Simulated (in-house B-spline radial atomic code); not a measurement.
RPA and G0W0 for Cn⁷⁺, [Rn] 5f14 6d5, highest spin, as one setting changes: the share of exact exchange in the PBE hybrid start. A dash marks a level of low quasi-particle weight. Computed with a B-spline radial code for spherical atoms: all electrons, scalar-relativistic (spin-free one-electron X2C), finite nucleus, each spin shell either full or empty, empty states to l = 9 with an (l + 1/2)⁻⁴ tail; G0W0 by contour deformation at full frequency.

The configuration is carried over from the isoelectronic series.

Without the two-electron picture change, the correlation of inner shells comes somewhat too large for so heavy an element.

```json
{"share of exact exchange in the PBE hybrid start": "0", "mean-field level (eV)": "-96.34", "G0W0 level (eV)": "6d up -104.25", "RPA correlation (Eh)": "-10.419"}
{"share of exact exchange in the PBE hybrid start": "0.1", "mean-field level (eV)": "-97.20", "G0W0 level (eV)": "6d up -104.44", "RPA correlation (Eh)": "-10.362"}
{"share of exact exchange in the PBE hybrid start": "0.2", "mean-field level (eV)": "-98.07", "G0W0 level (eV)": "6d up -104.50", "RPA correlation (Eh)": "-10.306"}
{"share of exact exchange in the PBE hybrid start": "0.3", "mean-field level (eV)": "-98.94", "G0W0 level (eV)": "6d up -104.53", "RPA correlation (Eh)": "-10.252"}
{"share of exact exchange in the PBE hybrid start": "0.4", "mean-field level (eV)": "-99.81", "G0W0 level (eV)": "6d up -104.55", "RPA correlation (Eh)": "-10.198"}
{"share of exact exchange in the PBE hybrid start": "0.5", "mean-field level (eV)": "?", "G0W0 level (eV)": "?", "RPA correlation (Eh)": "?"}
{"share of exact exchange in the PBE hybrid start": "0.6", "mean-field level (eV)": "?", "G0W0 level (eV)": "?", "RPA correlation (Eh)": "?"}
{"share of exact exchange in the PBE hybrid start": "0.7", "mean-field level (eV)": "-102.45", "G0W0 level (eV)": "6d up -104.55", "RPA correlation (Eh)": "-10.044"}
{"share of exact exchange in the PBE hybrid start": "0.8", "mean-field level (eV)": "-103.34", "G0W0 level (eV)": "6d up -104.54", "RPA correlation (Eh)": "-9.994"}
{"share of exact exchange in the PBE hybrid start": "0.9", "mean-field level (eV)": "-104.23", "G0W0 level (eV)": "6d up -104.53", "RPA correlation (Eh)": "-9.9452"}
{"share of exact exchange in the PBE hybrid start": "1", "mean-field level (eV)": "-105.12", "G0W0 level (eV)": "6d up -104.52", "RPA correlation (Eh)": "-9.8972"}
```

(1) What belongs in the row for 0.5?

(2) What belongs in the row for 0.6?

(3) At what share of exact exchange does G0W0 leave the highest level unchanged?

## Answers

(1) mean-field level (eV): -100.69; G0W0 level (eV): 6d up -104.55; RPA correlation (Eh): -10.146.

(2) mean-field level (eV): -101.57; G0W0 level (eV): 6d up -104.55; RPA correlation (Eh): -10.094.

(3) Near 0.93, where the shift changes sign (-0.298 eV at 0.9, +0.609 eV at 1).

Cost: 6 timed runs behind this took 7.4 to 8.1 s of wall time each (median 7.8 s), on one thread (processor not recorded).
